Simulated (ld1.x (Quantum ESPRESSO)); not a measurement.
# Be: excitation energies, all-electron against TM

```json
{
 "Element": "Be (Z = 4)",
 "Generator": "ld1.x (Quantum ESPRESSO) 7.5",
 "Type": "norm-conserving Troullier–Martins (Kleinman–Bylander form)",
 "Functional": "PBEsol",
 "Relativity": "scalar-relativistic",
 "Frozen core": "none",
 "Valence charge": "4",
 "Reference configuration": "1s2 2s2 2p0",
 "Partial waves": "2p (bound, empty): rc 4.20 bohr; 3d channel at 0.05 Ry: rc 3.55 bohr; 1s (bound): rc 0.35 bohr",
 "Local potential": "the s channel",
 "Core correction": "none"
}
```

Occupied shells without a wave of their own: 2s. They enter only through the test configuration that unscreens the potential.

Energies are relative to the spin-unpolarised reference configuration 1s2 2s2 2p0; without spin polarisation the order of configurations can differ from experiment. Not all tests gave a result: 3 of 7 tests not solved or not reliable. Left out of the table: 1s2 2s0 2p1 (solver errors, printed error -4.0 eV); 1s2 2s1 2p1 (solver errors, printed error -3.4 eV); 1s2 2s0 2p2 (solver errors, printed error -14.1 eV).

```csv
valence configuration,charge,ΔE all-electron (eV),error AE − PS (meV)
1s2 2s1 2p0,+1,9.458,+7.7
1s2 2s0 2p0,+2,27.184,+21
1s2 2s1.5 2p0,+0.5,3.721,+3.2
1s1 2s2 2p0,+1,127.369,+22
```

Note: ghost state, extra bound levels that the all-electron valence spectrum of the same l lacks: p at -1.38 eV. A true bound ghost makes a file unfit for plane-wave use.

Timing: the calculation behind this took 1 s on one thread (processor not recorded).
